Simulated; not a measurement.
Problem. Name a neutral molecule of C, O, Si and H with HOMO energy (PBE/def2-TZVPP) between -6.20 and -5.90 eV and size of the dipole moment (B3LYP/def2-TZVPP) between 1.20 and 1.50 D (PBE0-D4/def2-TZVP geometry).

Solution. `O/C([SiH3])=C/[SiH3]` (-5.96 eV, 1.23 D); `O=C=C[SiH3]` (-6.05 eV, 1.33 D); `C#C[SiH2]CO` (-6.05 eV, 1.42 D); `OC1([SiH3])CC1` (-5.97 eV, 1.26 D); `O[Si]1(O)CO1` (-6.12 eV, 1.45 D); `[SiH3]C1=C[SiH2]O1` (-5.94 eV, 1.22 D). Other molecules can fit too; these were computed, each in one conformer that needn't be the lowest.

B3LYP here is the variant with VWN-RPA as its local correlation; programs differ in this.

Wall times of runs on species here: PBE0-D4/def2-TZVP vibrational analysis (5 runs), 99 s to 3 min each. They ran on 2 to 4 threads of various AMD EPYC, Arm Neoverse and Intel Xeon processors. Shared hosts; development build.
